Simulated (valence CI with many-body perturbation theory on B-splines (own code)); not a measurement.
The numbers below are computed, except where a source is named.
**Energy levels of Th⁵⁸⁺**

Method: valence CI with perturbative core correlation (CI+MBPT): four valence electrons over a frozen Dirac-Fock core [Ar] 3d10, a basis of 11 s, 11 p, 10 d, 8 f, 5 g, 2 h functions for each j, with the one-electron correlation potential Σ1, the two-electron term Σ2, the three-electron term Σ3, Breit, model QED; selected CI, second order for the rest, scaled by the run's own slope (own B-spline code, finite nucleus).

No measured spectrum was set against this ion. As an estimate, large intervals hold to a few tenths of a per cent, small ones and those within an open d or f shell to about a per cent. Among the levels kept, up to 430 cm⁻¹ of a level comes from second order outside the variational space, and about a tenth of that is noise between levels of different J, which matters for small intervals.

Levels 1 to 45 of 182, with energies above the lowest level, (4s^2 4p1/2^2) J=0. "Leading %" is the weight of the configuration and term that name the level; weights of strongly mixed levels are sums over their largest components and can fall short. In the jj column 3d3/2^4 stands for four electrons in 3d with j = 3/2.

| No. | Configuration | Term | J | E (Ry) | Leading % | g | Second component | Leading jj |
| --- | --- | --- | --- | --- | --- | --- | --- | --- |
| 1 | 4s²4p² | ³P | 0 | 0.000 | 68 |  | 32 % 4s²4p² ¹S | 4s^2 4p1/2^2 (100 %) |
| 2 | 4s²4p² | ³P | 1 | 19.875 | 100 | 1.494 |  | 4s^2 4p1/2 4p3/2 (100 %) |
| 3 | 4s²4p² | ¹D | 2 | 20.287 | 65 | 1.165 | 35 % 4s²4p² ³P | 4s^2 4p1/2 4p3/2 (100 %) |
| 4 | 4s4p³ | ³P° | 2 | 30.212 | 48 | 1.523 | 26 % 4s4p³ ⁵S° | 4s 4p1/2^2 4p3/2 (98 %) |
| 5 | 4s4p³ | ³D° | 1 | 31.621 | 32 | 1.102 | 28 % 4s4p³ ¹P° | 4s 4p1/2^2 4p3/2 (94 %) |
| 6 | 4s²4p4d | ³F° | 2 | 35.353 | 75 | 0.755 | 20 % 4s²4p4d ¹D° | 4s^2 4p1/2 4d3/2 (99 %) |
| 7 | 4s²4p4d | ³D° | 1 | 37.213 | 49 | 0.844 | 29 % 4s²4p4d ¹P° | 4s^2 4p1/2 4d3/2 (94 %) |
| 8 | 4s²4p4d | ³P° | 2 | 40.481 | 46 | 1.288 | 34 % 4s²4p4d ³D° | 4s^2 4p1/2 4d5/2 (98 %) |
| 9 | 4s²4p² | ³P | 2 | 40.482 | 65 | 1.319 | 34 % 4s²4p² ¹D | 4s^2 4p3/2^2 (99 %) |
| 10 | 4s²4p4d | ³F° | 3 | 40.576 | 50 | 1.108 | 27 % 4s²4p4d ¹F° | 4s^2 4p1/2 4d5/2 (99 %) |
| 11 | 4s²4p² | ¹S | 0 | 41.375 | 68 |  | 31 % 4s²4p² ³P | 4s^2 4p3/2^2 (99 %) |
| 12 | 4s4p²4d | ³D | 1 | 45.808 | 45 | 0.454 | 37 % 4s4p²4d ⁵F | 4s 4p1/2^2 4d3/2 (99 %) |
| 13 | 4s4p²4d | ³D | 2 | 46.192 | 30 | 1.126 | 18 % 4s4p²4d ⁵F | 4s 4p1/2^2 4d3/2 (98 %) |
| 14 | 4s4p³ | ³D° | 2 | 49.670 | 49 | 1.550 | 47 % 4s4p³ ⁵S° | 4s 4p1/2 4p3/2^2 (98 %) |
| 15 | 4s4p³ | ³D° | 3 | 50.554 | 97 | 1.320 |  | 4s 4p1/2 4p3/2^2 (97 %) |
| 16 | 4s4p²4d | ³D | 3 | 50.677 | 36 | 1.342 | 19 % 4s4p²4d ⁵D | 4s 4p1/2^2 4d5/2 (98 %) |
| 17 | 4s4p³ | ³P° | 0 | 51.109 | 95 |  | 4 % 4s²4p4d ³P° | 4s 4p1/2 4p3/2^2 (95 %) |
| 18 | 4s4p²4d | ³F | 2 | 51.461 | 27 | 1.032 | 22 % 4s4p²4d ¹D | 4s 4p1/2^2 4d5/2 (97 %) |
| 19 | 4s4p³ | ³P° | 1 | 51.865 | 42 | 1.298 | 20 % 4s4p³ ³D° | 4s 4p1/2 4p3/2^2 (95 %) |
| 20 | 4s4p³ | ¹D° | 2 | 51.999 | 70 | 1.084 | 15 % 4s4p³ ³D° | 4s 4p1/2 4p3/2^2 (92 %) |
| 21 | 4s4p³ | ³S° | 1 | 52.141 | 35 | 1.344 | 24 % 4s4p³ ³P° | 4s 4p1/2 4p3/2^2 (98 %) |
| 22 | 4s²4p4d | ³D° | 2 | 56.806 | 49 | 1.051 | 21 % 4s²4p4d ¹D° | 4s^2 4p3/2 4d3/2 (91 %) |
| 23 | 4s²4p4d | ³F° | 3 | 56.969 | 47 | 1.084 | 36 % 4s²4p4d ¹F° | 4s^2 4p3/2 4d3/2 (96 %) |
| 24 | 4s²4p4d | ³P° | 1 | 56.993 | 55 | 1.102 | 36 % 4s²4p4d ³D° | 4s^2 4p3/2 4d3/2 (95 %) |
| 25 | 4s²4p4d | ³P° | 0 | 56.994 | 95 |  | 4 % 4s4p³ ³P° | 4s^2 4p3/2 4d3/2 (95 %) |
| 26 | 4s²4p4f | ³G | 3 | 57.176 | 72 | 0.818 | 19 % 4s²4p4f ¹F | 4s^2 4p1/2 4f5/2 (98 %) |
| 27 | 4s²4p4f | ³F | 2 | 57.777 | 46 | 0.876 | 30 % 4s²4p4f ¹D | 4s^2 4p1/2 4f5/2 (98 %) |
| 28 | 4s²4p4f | ³D | 3 | 58.814 | 52 | 1.196 | 30 % 4s²4p4f ³F | 4s^2 4p1/2 4f7/2 (98 %) |
| 29 | 4s²4p4f | ³G | 4 | 58.838 | 42 | 1.079 | 30 % 4s²4p4f ¹G | 4s^2 4p1/2 4f7/2 (98 %) |
| 30 | 4s²4p4d | ³F° | 4 | 59.987 | 99 | 1.243 |  | 4s^2 4p3/2 4d5/2 (99 %) |
| 31 | 4s²4p4d | ³P° | 2 | 60.503 | 44 | 1.232 | 41 % 4s²4p4d ¹D° | 4s^2 4p3/2 4d5/2 (97 %) |
| 32 | 4s²4p4d | ³D° | 3 | 61.679 | 62 | 1.205 | 36 % 4s²4p4d ¹F° | 4s^2 4p3/2 4d5/2 (96 %) |
| 33 | 4s²4p4d | ¹P° | 1 | 62.004 | 63 | 1.069 | 24 % 4s²4p4d ³P° | 4s^2 4p3/2 4d5/2 (97 %) |
| 34 | 4p⁴ | ³P | 2 | 62.257 | 59 | 1.304 | 28 % 4p⁴ ¹D | 4p1/2^2 4p3/2^2 (87 %) |
| 35 | 4p⁴ | ¹S | 0 | 63.049 | 56 |  | 31 % 4p⁴ ³P | 4p1/2^2 4p3/2^2 (87 %) |
| 36 | 4s4p²4d | ⁵D | 0 | 64.796 | 82 |  | 14 % 4s4p²4d ³P | 4s 4p1/2 4p3/2 4d3/2 (95 %) |
| 37 | 4s4p²4d | ⁵D | 1 | 64.812 | 51 | 1.130 | 22 % 4s4p²4d ⁵F | 4s 4p1/2 4p3/2 4d3/2 (99 %) |
| 38 | 4s4p²4d | ⁵F | 2 | 64.864 | 44 | 1.081 | 15 % 4s4p²4d ³F | 4s 4p1/2 4p3/2 4d3/2 (95 %) |
| 39 | 4s4p²4d | ⁵F | 3 | 65.142 | 43 | 1.131 | 35 % 4s4p²4d ³F | 4s 4p1/2 4p3/2 4d3/2 (97 %) |
| 40 | 4s4p²4d | ³G | 4 | 65.959 | 32 | 1.160 | 19 % 4s4p²4d ⁵F | 4s 4p1/2 4p3/2 4d3/2 (95 %) |
| 41 | 4s4p²4d | ³F | 2 | 66.648 | 64 | 0.920 | 10 % 4s4p²4d ³P | 4s 4p1/2 4p3/2 4d3/2 (93 %) |
| 42 | 4s4p²4d | ³D | 3 | 66.969 | 31 | 1.243 | 16 % 4s4p²4d ¹F | 4s 4p1/2 4p3/2 4d3/2 (94 %) |
| 43 | 4s4p²4d | ³P | 1 | 67.030 | 23 | 1.391 | 18 % 4s4p²4d ⁵P | 4s 4p1/2 4p3/2 4d3/2 (98 %) |
| 44 | 4s4p²4d | ³D | 2 | 67.113 | 29 | 1.377 | 20 % 4s4p²4d ⁵P | 4s 4p1/2 4p3/2 4d3/2 (94 %) |
| 45 | 4s4p²4d | ³D | 1 | 67.257 | 39 | 1.104 | 18 % 4s4p²4d ⁵P | 4s 4p1/2 4p3/2 4d3/2 (97 %) |

The ionisation energy to 4s²4p ²P°1/2 of the next ion comes out as 3944.7 eV (NIST: 3943 ± 6 eV (theoretical)). All 182 levels together are meant to be complete up to 92.846 Ry.

Cost: a run of the calculation behind this took 2.7 min (wall time) on one thread of Arm Neoverse V2. The host was shared with other jobs.
